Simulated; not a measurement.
Consider the silylene formation by 1,1-elimination: `FC[SiH2]O[SiH3]` → `FCO[SiH3]` + `[SiH2]`.

Isolated molecules relaxed with PBE0-D4/def2-TZVP; ΔE leaves out vibrations. CBS: MP2 limit from def2 TZ/QZ plus the TZ coupled-cluster correction, frozen cores. This one scheme is used for every species. DFT in def2-TZVPP. B3LYP here is the variant with VWN-RPA as its local correlation; programs differ in this. One conformer a species, not always the lowest.

`FC[SiH2]O[SiH3]`:

Cartesian coordinates in Å:
```
F 0.497 -1.519 1.376
C 0.117 -1.857 0.077
Si 0.489 -0.411 -1.077
O -0.322 0.915 -0.583
Si -0.561 1.929 0.683
H 0.662 -2.761 -0.217
H -0.951 -2.100 0.091
H 1.951 -0.147 -1.070
H 0.036 -0.772 -2.445
H -1.499 1.314 1.656
H 0.730 2.224 1.357
H -1.147 3.185 0.154
```

`FCO[SiH3]`:

Cartesian coordinates in Å:
```
F -1.068 -0.461 -1.597
C -1.081 0.523 -0.632
O 0.185 0.754 -0.163
Si 1.094 -0.375 0.646
H -1.454 1.438 -1.098
H -1.754 0.175 0.162
H 0.214 -1.126 1.582
H 2.118 0.396 1.388
H 1.746 -1.322 -0.289
```

`[SiH2]`:

```xyz
3

Si    0.682   -0.179    0.093
H    -0.329   -0.377   -1.031
H    -0.354    0.556    0.938
```

```json
{"level": "PBE-D4", "ΔE (kJ/mol)": "362.3"}
{"level": "B3LYP-D4", "ΔE (kJ/mol)": "368.4"}
{"level": "B2PLYP", "ΔE (kJ/mol)": "368.1"}
{"level": "PBE0", "ΔE (kJ/mol)": "367.3"}
{"level": "CCSD(T)/def2-TZVPP", "ΔE (kJ/mol)": "363.0"}
{"level": "HF/def2-QZVPP", "ΔE (kJ/mol)": "361.5"}
{"level": "HF/CBS(def2)", "ΔE (kJ/mol)": "361.9"}
{"level": "MP2/CBS(def2)", "ΔE (kJ/mol)": "399.5"}
```

What does CCSD(T)/CBS give? (An estimate is asked.)

The program gave: +375.1 kJ/mol. The listed levels differ from it by -12.8, -6.7, -7.0, -7.8, -12.1, -13.6, -13.2, 24.4 kJ/mol.

Largest T1 diagnostic among the species: 0.014.

In def2-TZVPP, CCSD(T) changes the Hartree–Fock value by +4.3 kJ/mol (the triples alone add +1.8 kJ/mol) and MP2 changes it by +28.7 kJ/mol. From PBE to PBE0 (25 % exact exchange), in def2-TZVPP and without D4, ΔE moves by +13.7 kJ/mol. The D4 term adds +13.9 kJ/mol with B3LYP and +7.8 kJ/mol with PBE0; it sums over pairs of atoms, weighted by their polarisabilities, and B3LYP, whose exchange is more repulsive, gets the larger term.

CCSD(T)/CBS has its own doubt, a few kJ/mol and more with outer-core shells, so smaller differences from it don't rank the levels.

Wall-clock times of runs on species here (3 to 12 atoms): CCSD(T)/def2-QZVPP single point, 2.1 s on 2 threads; PBE-D4/def2-TZVPP single point (3 runs), 0.3 to 2.9 s each on 2 to 4 threads; B3LYP-D4/def2-TZVPP single point (3 runs), 0.3 to 6 s each on 2 to 4 threads; MP2/def2-QZVPP single point (2 runs), 22 to 28 s each on 2 to 4 threads; PBE0-D4/def2-TZVP vibrational analysis (2 runs), 0.9 s to 2 min each on 2 threads; CCSD(T)/def2-TZVPP single point (3 runs), 0.35 s to 3.9 min each on 2 to 4 threads. The processor was Arm Neoverse V1 (where recorded). Some hosts were shared with other jobs. The program was a development build.
